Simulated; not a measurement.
Reactions of CH4AlFS (`FC[S][AlH2]`).

Isolated molecules relaxed with PBE0-D4/def2-TZVP; ΔE leaves out vibrations. CCSD(T)/CBS is the MP2 limit (def2-TZVPP, def2-QZVPP) plus CCSD(T) − MP2 in def2-TZVPP, frozen cores. This one scheme is used for every species. Functionals use def2-TZVPP. def2 core potentials past Kr. For I, Se outer-core shells are correlated without core-valence functions, which leaves a few kJ/mol of doubt a bond. Scalar relativity is left out up to krypton. One conformer a species, not always the lowest. Close contacts that the SMILES don't draw, and that count in the energies: Al···F 2.00 Å in `FC[S][AlH2]`.

```
                                                        reaction  CCSD(T)/CBS(def2) (eV)
                  `FC[S][AlH2]` + `NCS` → `[AlH2][NH]CS` + `FCS`                    0.17
                       `FC[S][AlH2]` + HI → `FCI` + `[AlH2][SH]`                    0.07
             `FC[S][AlH2]` + `N=C=CO` → `N=C=C[O][AlH2]` + `FCS`                   -0.20
                           `FC[S][AlH2]` + H₂ → `[AlH3]` + `FCS`                    1.13
                `FC[S][AlH2]` + `C[SeH]` → `C[Se][AlH2]` + `FCS`                       ?
        `FC[S][AlH2]` + `CNC(C)=S` → `CC(=S)[NH][AlH2]` + `CSCF`                       ?
`FC[S][AlH2]` + `C=C(N)[SiH3]` → `C=C([SiH3])[NH][AlH2]` + `FCS`                    0.23
                `FC[S][AlH2]` + `C#CO` → `C#COCF` + `[AlH2][SH]`                    0.17
```

(1) Fill in the missing values. (An estimate is asked.)

Largest T1 diagnostic: 0.017, for `CC(=S)[NH][AlH2]`.

Answers

(1) The calculation gave: `FC[S][AlH2]` + `C[SeH]` → `C[Se][AlH2]` + `FCS`: -0.01 eV; `FC[S][AlH2]` + `CNC(C)=S` → `CC(=S)[NH][AlH2]` + `CSCF`: +0.05 eV.

Wall times of runs on species here (2 to 13 atoms): PBE0-D4/def2-TZVPP single point (20 runs), 0.05 to 3.8 s each; PBE0-D4/def2-TZVP relaxation (20 runs), 0.15 to 87 s each; MP2/def2-QZVPP single point (14 runs), 3.4 to 35 s each; PBE0-D4/def2-TZVP vibrational analysis (17 runs), 0.15 s to 2.5 min each. They ran on 2 to 4 threads of various AMD EPYC and Arm Neoverse processors (where recorded). Some hosts were shared, so the times are rough. The program was a development build.
